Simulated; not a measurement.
CH6AlFSSi can be A, `[CH3][Al]([F])[S][SiH3]`, or B, `[F][AlH][CH2][SiH2]S`.

Gas-phase electronic energies from the program, PBE0-D4/def2-TZVP geometries. CBS: MP2 limit from def2 TZ/QZ plus the TZ coupled-cluster correction, frozen cores. DFT in def2-TZVPP. B3LYP here is the variant with VWN-RPA as its local correlation; programs differ in this. Each species was taken in one conformer, which may not be the lowest. Close contacts that the SMILES don't draw, and that count in the energies: S···Al 2.56 Å in `[F][AlH][CH2][SiH2]S`.

A:

```xyz
11

C     0.6829    1.2137    1.0747
Al   -0.6902    1.3378   -0.2813
F    -1.4222    2.7885   -0.5612
S    -1.4241   -0.2770   -1.5427
Si   -0.2130   -1.8778   -0.8087
H     0.2672    1.4689    2.0541
H     1.4797    1.9344    0.8689
H     1.1323    0.2216    1.1466
H     1.2333   -1.6095   -1.0178
H    -0.6052   -3.0858   -1.5729
H    -0.4407   -2.1147    0.6403
```

B:

```xyz
11

F    -1.985   -0.026    1.723
Al   -0.458    0.532    1.356
C    -0.232    1.044   -0.556
Si    0.732   -0.426   -1.075
S     0.613   -1.710    0.738
H     0.427    1.159    2.507
H    -1.208    1.091   -1.048
H     0.303    1.981   -0.721
H     0.236   -1.260   -2.198
H     2.194   -0.210   -1.195
H    -0.622   -2.174    0.469
```

**Question.** Which is lower in electronic energy at CCSD(T)/CBS, and by how much? (An estimate is asked.)

**Answer.** The calculation gave: A, by 18.3 kcal/mol.

**Question.** Give E(B) − E(A) in kcal/mol with PBE0-D4, PBE-D4, B3LYP-D4, CCSD/def2-TZVPP, ωB97M-V, r2SCAN-D4, CCSD(T)/def2-TZVPP. (Best estimate.)

**Answer.** The program gave: PBE0-D4 16.8, PBE-D4 16.4, B3LYP-D4 18.7, CCSD/def2-TZVPP 18.7, ωB97M-V 17.0, r2SCAN-D4 17.6, CCSD(T)/def2-TZVPP 18.0. None reverses the order clearly.

Largest T1 diagnostic: 0.012.

In def2-TZVPP, CCSD(T) changes the Hartree–Fock value by −4.8 kcal/mol (the triples alone add −0.6 kcal/mol) and MP2 changes it by −4.5 kcal/mol. The D4 term adds −1.3 kcal/mol with B3LYP and −0.6 kcal/mol with PBE0; it sums over pairs of atoms, weighted by their polarisabilities, and B3LYP, whose exchange is more repulsive, gets the larger term.

Wall-clock times of runs on species here (11 atoms): PBE-D4/def2-TZVPP single point (2 runs), 2.3 to 2.5 s each; PBE0-D4/def2-TZVPP single point (2 runs), 2.9 to 3.2 s each; r2SCAN-D4/def2-TZVPP single point (2 runs), 3.6 to 4.8 s each; wB97M-V/def2-TZVPP single point (2 runs), 9 to 12 s each; PBE0-D4/def2-TZVP relaxation (2 runs), 25 to 37 s each; CCSD(T)/def2-TZVPP single point (2 runs), 96 s to 2.3 min each. They ran on 4 threads of Arm Neoverse V2 or Intel Xeon Platinum 8488C. The hosts were shared, and the program was a development build.
